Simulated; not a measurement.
Species: Bi43+. Configuration: [Ar] 3d10 4s1.75 4p6 4d4 4f0.25 (fractional occupations, a model configuration).

Calculated with a radial shooting solver on a logarithmic mesh with Libxc functionals: scalar-relativistic Kohn-Sham, LDA (Slater exchange, Perdew-Wang correlation), spin-unpolarised, spherical densities, finite nucleus; Fermi nuclear charge, rms radius 5.5211 fm.

Energy parts (eV):
total: -552379.78
kinetic: 630184.93
electron-nucleus: -1295131.04
Hartree: 120738.79
exchange-correlation: -8172.45

Orbitals (lengths in bohr, moments of r in powers of bohr; <r^-3> diverges for s and p1/2; r(max) is where P^2 peaks; r(90%) holds 90 % of the orbital's charge):
orbital  occ.  eigenvalue (eV)  r(90%)  <r^-3>    r(max)
1s          2        -92570.71  0.0290       -  0.009671
2s          2        -18295.88   0.103       -   0.05624
2p          6        -15956.20  0.0988   31020   0.04691
3s          2        -5896.410   0.249       -    0.1579
3p          6        -5224.762   0.256    7414    0.1580
3d         10        -4562.833   0.239   895.4    0.1284
4s       1.75        -2647.976   0.490       -    0.3388
4p          6        -2402.402   0.513    2372    0.3520
4d          4        -2142.134   0.521   279.1    0.3463
4f       0.25        -1892.691   0.491   68.53    0.2871

The highest occupied level is 4f at -1892.7 eV. The density falls to 0.001 e/bohr^3 at r = 0.97 bohr.

Run time: the calculation behind this took 0.08 s on one thread (processor not recorded).
